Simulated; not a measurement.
`F/C(=C/C(F)F)C(F)F` → `F[C]F` + `F/C=C/C(F)F`  (formal loss of a carbene)

Program: an electronic-structure code. Geometries: PBE0-D4/def2-TZVP. ΔE: electronic, gas phase. CBS: MP2 limit from def2 TZ/QZ plus the TZ coupled-cluster correction, frozen cores. This one scheme is used for every species. Double bonds are as drawn, so ΔE can hold a change between cis and trans. DFT in def2-TZVPP. HSE06 is defined as in plane-wave codes. One conformer a species, not always the lowest.

| level | ΔE (kcal/mol) |
| --- | --- |
| r2SCAN-D4 | 59.6 |
| ωB97M-V | 55.2 |
| HSE06 | 59.3 |
| HF/def2-QZVPP | 47.5 |

(1) What does CCSD(T)/CBS give? (Best estimate.)

Largest T1 diagnostic among the species: 0.017.

## Answers

(1) The program gave: +56.3 kcal/mol. The listed levels differ from it by 3.3, -1.1, 3.0, -8.8 kcal/mol.

From r2SCAN to r2SCAN0 (25 % exact exchange), in def2-TZVPP and without D4, ΔE moves by +1.5 kcal/mol. In def2-TZVPP, CCSD(T) changes the Hartree–Fock value by +7.5 kcal/mol (the triples alone add +0.2 kcal/mol) and MP2 changes it by +12.0 kcal/mol. The D4 term adds +2.9 kcal/mol with B3LYP and +1.7 kcal/mol with PBE0; it sums over pairs of atoms, weighted by their polarisabilities, and B3LYP, whose exchange is more repulsive, gets the larger term.

B3LYP here is the variant with VWN-RPA as its local correlation; programs differ in this.

CCSD(T)/CBS has its own doubt, a few kJ/mol and more with outer-core shells, so smaller differences from it don't rank the levels.

Wall times of runs on species here (3 to 12 atoms): PBE0-D4/def2-TZVPP single point (3 runs), 0.77 to 9.6 s each on 2 to 4 threads, plus one NVIDIA H100 GPU for one of the runs; PBE0-D4/def2-TZVP vibrational analysis (3 runs), 4.8 s to 2.7 min each on 2 to 4 threads, plus one NVIDIA H100 GPU for one of the runs. They ran on AMD EPYC 7R13 or Arm Neoverse V2. The hosts and some GPUs were shared, so the times are rough. The program was a development build.
